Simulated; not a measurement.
Rn+, configuration [Hg] 6p5.

Calculated with a radial shooting solver on a logarithmic mesh with Libxc functionals: scalar-relativistic Kohn-Sham, Wu-Cohen GGA, spin-unpolarised, spherical densities, point nucleus.

Energy parts (eV):
| part | energy |
|---|---|
| total | -640956.48 |
| kinetic | 735613.17 |
| electron-nucleus | -1608002.40 |
| Hartree | 242801.91 |
| exchange-correlation | -11369.16 |

Orbitals (lengths in bohr, moments of r in powers of bohr):
| orbital | occ. | eigenvalue (eV) | <1/r> | <r> |
|---|---|---|---|---|
| 1s | 2 | -98654.52 | 109.5 | 0.01503 |
| 2s | 2 | -17971.87 | 25.74 | 0.06322 |
| 2p | 6 | -15235.48 | 22.18 | 0.05800 |
| 3s | 2 | -4414.582 | 9.525 | 0.1631 |
| 3p | 6 | -3641.198 | 8.505 | 0.1660 |
| 3d | 10 | -2901.571 | 7.949 | 0.1506 |
| 4s | 2 | -1059.441 | 4.126 | 0.3566 |
| 4p | 6 | -806.3259 | 3.679 | 0.3817 |
| 4d | 10 | -528.7217 | 3.317 | 0.3988 |
| 4f | 14 | -226.1494 | 2.951 | 0.4072 |
| 5s | 2 | -211.0769 | 1.793 | 0.7684 |
| 5p | 6 | -137.1573 | 1.544 | 0.8704 |
| 5d | 10 | -55.6047 | 1.222 | 1.075 |
| 6s | 2 | -30.8605 | 0.7058 | 1.835 |
| 6p | 5 | -15.9913 | 0.5430 | 2.342 |

The highest occupied level is 6p at -15.991 eV. Summed over all electrons, <r^2> = 64.68 bohr^2, which gives a Langevin (diamagnetic) susceptibility term of -51.2 x 10^-6 cm^3/mol.

The run behind this needed 0.22 s (wall time) on one thread (processor not recorded).
